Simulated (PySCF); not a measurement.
Cards and structures have been mixed up. Pair them.

Structures:
1. `CC(=S)C1=NC=NC(F)=N1`
2. `FC(F)=C(F)CN[SiH3]`
3. `CC(C)N(C1=CC=CC=C1)C(C)C`
4. `C#CP(CC=C)C(=O)OC`

Card P (geometry GFN2-xTB):
- Rotational constants A, B, C: 2.564, 0.770, 0.594 GHz
- Static isotropic polarisability (PBE0/def2-SVPD): 100.0 au
- Point group: Cs
- Lowest singlet excitation (TDDFT PBE0/def2-SVPD): 1.55 eV (800 nm, f = 0.000)
- Lowest triplet excitation (Tamm–Dancoff) (TDA PBE0/def2-SVPD): 1.07 eV

Card Q (geometry PBE0-D3(BJ)/def2-SVP):
* Rotational constants A, B, C: 1.947, 0.687, 0.544 GHz
* Static isotropic polarisability (CAM-B3LYP/def2-SVPD): 118.2 au
* Lowest triplet excitation (Tamm–Dancoff) (TDA CAM-B3LYP/def2-SVPD): 4.24 eV
* Strongest line among the 10 lowest singlet transitions (TDDFT CAM-B3LYP/def2-SVPD): S10 at 7.09 eV (175 nm, f = 0.327)
* 13C chemical shifts (computed TMS as zero) by class (GIAO KT2/pcSseg-1): 172.2 (1 C), 130.5 (1 C), 117.0 (1 C), 96.3 (1 C), 73.7 (1 C), 52.8 (1 C), 37.7 (1 C) ppm
* Point group: C1

Card R (geometry PBE0-D3(BJ)/def2-SVP):
* Rotational constants A, B, C: 1.164, 0.603, 0.479 GHz
* Static isotropic polarisability (B3LYP/def2-SVPD): 154.7 au
* Point group: C1
* 13C chemical shifts (computed TMS as zero) by class (GIAO HF/pcSseg-1): 159.1 (1 C), 139.3 (2 C), 121.6 (1 C), 120.9 (2 C), 41.7 (2 C), 21.2 (4 C) ppm
* HOMO energy (B3LYP/def2-SVPD): -5.26 eV
* Lowest singlet excitation (TDDFT B3LYP/def2-SVPD): 4.36 eV (284 nm, f = 0.023)
* Dipole moment (B3LYP/def2-SVPD): 1.97 D

Card S (geometry GFN2-xTB):
* Rotational constants A, B, C: 3.218, 0.869, 0.763 GHz
* Static isotropic polarisability (PBE0/def2-SVPD): 73.9 au
* Strongest line among the 6 lowest singlet transitions (TDDFT PBE0/def2-SVPD): S3 at 6.70 eV (185 nm, f = 0.057)
* Dipole moment (PBE0/def2-SVPD): 1.36 D
* Lowest triplet excitation (Tamm–Dancoff) (TDA PBE0/def2-SVPD): 4.45 eV
* HOMO energy (PBE0/def2-SVPD): -7.11 eV

Each SMILES stands for a single optimised conformer of the isolated species, non-relativistic unless stated; the electronic structure was computed with PySCF and density fitting. NMR classes are plain means over equivalent atoms (diastereotopic ones count apart unless rotation or inversion swaps them), as if these changed places fast.

Which card belongs to which structure?

P = 1, Q = 4, R = 3, S = 2. What ties each card to its structure:
- 1 (card P), C5H4FN3S, monoisotopic mass 157.0 u, 10 heavy atoms: point group Cs; an asymmetric top with C = 0.594 GHz; polarisability 100.0 au for 80 electrons.
- 2 (card S), C3H6F3NSi, monoisotopic mass 141.0 u, 8 heavy atoms: an asymmetric top with C = 0.763 GHz, the highest such constant on the cards; polarisability 73.9 au for 72 electrons; dipole 1.36 D.
- 3 (card R), C12H19N, monoisotopic mass 177.2 u, 13 heavy atoms: 12 C in 6 classes; the least shielded carbon (159.1 ppm) is an aromatic carbon bearing nitrogen; an asymmetric top with C = 0.479 GHz, the lowest such constant on the cards; polarisability 154.7 au for 98 electrons; dipole 1.97 D.
- 4 (card Q), C7H9O2P, monoisotopic mass 156.0 u, 10 heavy atoms: 7 C in 7 classes; the least shielded carbon (172.2 ppm) is a carbonyl carbon; an asymmetric top with C = 0.544 GHz; polarisability 118.2 au for 82 electrons.

Wall-clock times: HF/pcSseg-1 NMR shielding (32 atoms), 32 s on 2 threads; KT2/pcSseg-1 NMR shielding (19 atoms), 60 s on one thread; TDDFT PBE0/def2-SVPD (2 runs, 14 atoms), 66 s to 1.7 min each on one thread; TDDFT B3LYP/def2-SVPD (32 atoms), 1.8 min on 2 threads; PBE0-D3(BJ)/def2-SVP geometry optimisation (2 runs, 19 to 32 atoms), 2.9 to 5.9 min each on 1 to 2 threads; TDDFT CAM-B3LYP/def2-SVPD (19 atoms), 5.9 min on one thread. They ran on various AMD EPYC, Arm Neoverse and Intel Xeon processors. This isn't a like-for-like benchmark. The hosts were shared with other jobs.
